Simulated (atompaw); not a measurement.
## Cutoff test, gallium, PAW (atompaw)

```
Element                 : gallium
Generator               : atompaw 4.2.0.5
Type                    : PAW
Functional              : PBEsol
Relativity              : scalar-relativistic
Frozen core             : [Ar] 3d10
Valence charge          : 3
Reference configuration : 4s1.5 4p0 (charge +1.5)
Partial waves           : 4s (bound): rc 2.25 bohr; 4s channel at -0.35 Ry: rc 1.80 bohr; 4p (bound, empty): rc 2.25 bohr; 4p channel at 0.05 Ry: rc 2.25 bohr
Local potential         : bessel scheme, radius 2.05 bohr
Core correction         : smooth core density matched at 1.40 bohr
Augmentation charge     : sinc compensation charge, radius 2.15 bohr; PAW radius 2.25 bohr; waves and projectors: custom polynom vanderbiltortho
```

The pseudo-atom Hamiltonian at the reference potential is diagonalised in spherical Bessel functions j_l(qr) that vanish at 20 bohr, with q² up to the cutoff. All-electron valence levels (Ry): 4s -1.5515, 4p -0.9737.

Q: How do the lowest levels (Ry) of each channel move with the cutoff, and are there ghosts?

A:

| cutoff (Ry) | s #1 | s #2 | p #1 | p #2 | d #1 | d #2 | f #1 | f #2 | Σ f·Δε (mRy) |
| --- | --- | --- | --- | --- | --- | --- | --- | --- | --- |
| 8 | -1.5499 | -0.4558 | -0.9733 | -0.3245 | -0.4058 | -0.1775 | -0.1519 | -0.0543 | 2.5 |
| 10 | -1.5511 | -0.4595 | -0.9733 | -0.3245 | -0.4062 | -0.1777 | -0.1519 | -0.0544 | 0.6 |
| 12 | -1.5514 | -0.4615 | -0.9735 | -0.3246 | -0.4063 | -0.1777 | -0.1519 | -0.0544 | 0.1 |
| 15 | -1.5514 | -0.4623 | -0.9736 | -0.3246 | -0.4063 | -0.1777 | -0.1519 | -0.0544 | 0.1 |
| 400 | -1.5515 | -0.4627 | -0.9737 | -0.3246 | -0.4063 | -0.1777 | -0.1519 | -0.0544 | 0.0 |

Result: no extra level below or beside the all-electron valence levels (s, p, d, f tested); 10 mRy is reached at 6 Ry and 1 mRy at 10 Ry.

The atompaw run behind this took 2.6 s (wall time) on one thread (processor not recorded).
